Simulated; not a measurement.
A geometry optimisation was started from the structure below. [WF4(OH)]+ (intended: SMILES [OH][W+]([F])([F])([F])[F]), positions of F5 and O6 exchanged.

```xyz
7

W     -0.1559    -0.3208    -0.0076
F      1.4002    -1.1978    -0.3239
F     -0.7324    -0.1411     1.7048
F     -1.2316     0.1342    -1.3976
F      0.6362     1.2825     0.0090
O     -0.9744    -1.9177    -0.0180
H      1.0580     2.1606     0.0332
```
Charge +1, spin multiplicity 1.

The numbers are results of PBE0/def2-TZVP with def2 ECPs, restricted as run, not measurements.

After 15 energy evaluations the energy has fallen by 305.1 kJ/mol and it keeps the bonding that the shown geometry already has, which is not the intended one. The end point (Cs): minimum.

Final geometry:
```xyz
7

W     -0.3029    -0.6551    -0.0109
F      1.3851    -1.1723    -0.3301
F     -0.6380    -0.0319     1.6408
F     -1.1189     0.2381    -1.3396
F      0.9334     1.3946    -0.0239
O     -1.1161    -2.0939    -0.0102
H      0.8576     2.3203     0.0738
```

Another start of this set ends 12.38 kJ/mol lower at this level (the intended structure, SMILES [OH][W+]([F])([F])([F])[F]; C3v). Spin–orbit coupling is left out, which matters for heavy atoms. Bonds are judged by distance (1.2 times the sum of covalent radii, 1.32 for bridging hydrogen, 1.5 where pieces are held stiffly; atoms across a flat four-ring of two O, N, S or halogen bridges, and doubly bridged s-block atoms, are not joined).
